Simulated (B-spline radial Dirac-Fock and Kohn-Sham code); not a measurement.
# Ionisation of each subshell: Lr²⁺

System: Lr²⁺, configuration 1s2 2s2 2p6 3s2 3p6 3d10 4s2 4p6 4d10 4f14 5s2 5p6 5d10 5f14 6s2 6p6 7s1; nuclear rms radius 5.9465 fm (A = 266).

Model: Dirac-Fock (average of configuration) total-energy differences with a finite nucleus, the Breit interaction including its frequency dependence, and self-energy and vacuum-polarisation corrections. Program: a radial finite-basis atomic code. Correlation and solid-state effects are left out. Energies are counted from the vacuum level. Subshells whose hole state is unreliable or did not converge are left out.

All terms are in eV, carry their sign (relaxation lowers the binding energy) and add up to the binding energy; ⟨r⟩ is the mean radius of the orbital in the initial state.

```
subshell  −ε (Koopmans)  relaxation    Breit  self-energy  vacuum polarisation  binding energy  ⟨r⟩ (bohr)
      1s       154202.9     -118.95  -718.61      -550.58               164.81        152979.6       0.011
      2s        30350.6      -71.89   -95.12       -98.00                28.97         30114.6       0.047
   2p1/2        29371.9      -78.73  -158.04       -15.05                 5.22         29125.3       0.037
   2p3/2        22535.7      -69.85   -75.60        -9.13                -0.79         22380.4       0.049
      3s         8035.5      -42.52   -19.84       -23.00                 6.92          7957.1       0.123
   3p1/2         7584.5      -44.48   -33.17        -4.19                 1.39          7504.0       0.115
   3p3/2         5950.0      -39.56   -14.85        -2.57                -0.25          5892.8       0.136
   3d3/2         5257.6      -43.77   -14.01         1.27                -0.28          5200.8       0.117
   3d5/2         4953.2      -42.27    -9.33         0.54                -0.26          4901.9       0.123
      4s         2238.8      -21.92    -4.92        -6.39                 1.94          2207.5       0.265
   4p1/2         2026.4      -22.25    -8.32        -1.05                 0.38          1995.1       0.262
   4p3/2         1572.0      -19.61    -3.16        -0.63                -0.09          1548.5       0.301
   4d3/2         1240.0      -20.17    -2.60         0.39                -0.09          1217.5       0.294
   4d5/2         1160.4      -19.44    -1.42         0.20                -0.08          1139.6       0.305
   4f5/2          723.4      -20.76    -0.35         0.38                -0.07           702.6       0.287
   4f7/2          701.1      -20.36     0.19         0.29                -0.07           681.1       0.292
      5s          554.7      -10.08    -1.22        -1.73                 0.53           542.2       0.540
   5p1/2          463.5       -9.71    -2.01        -0.24                 0.09           451.7       0.555
   5p3/2          344.2       -8.00    -0.62        -0.13                -0.03           335.4       0.635
   5d3/2          209.4       -7.08    -0.39         0.12                -0.03           202.1       0.691
   5d5/2          191.4       -6.58    -0.13         0.07                -0.03           184.7       0.719
   5f5/2          38.73       -4.26     0.09         0.07                -0.02           34.62       0.957
   5f7/2          35.82       -3.98     0.16         0.06                -0.01           32.05       0.990
   6p1/2          69.43       -1.91    -0.33        -0.03                 0.01           67.18       1.303
   6p3/2          48.73       -1.16    -0.07         0.00                -0.01           47.49       1.571
      7s          20.70       -0.07    -0.02        -0.04                 0.01           20.58       3.113
```

For the deepest level, K (1s), the Breit terms make up -0.470 % of the binding energy, QED -0.252 % and orbital relaxation -0.078 %.

Spin-orbit splittings: 2p 6744.9 eV, 3p 1611.2 eV, 3d 298.9 eV, 4p 446.7 eV, 4d 77.89 eV, 4f 21.41 eV, 5p 116.3 eV, 5d 17.33 eV.

Going to the tabulated ground configuration of the next ion removes an electron from Q1 (7s), computed at 20.58 eV. NIST lists 21.8 ± 0.04 eV as the ionisation energy of this species (theoretical), +1.22 eV from the computed value.
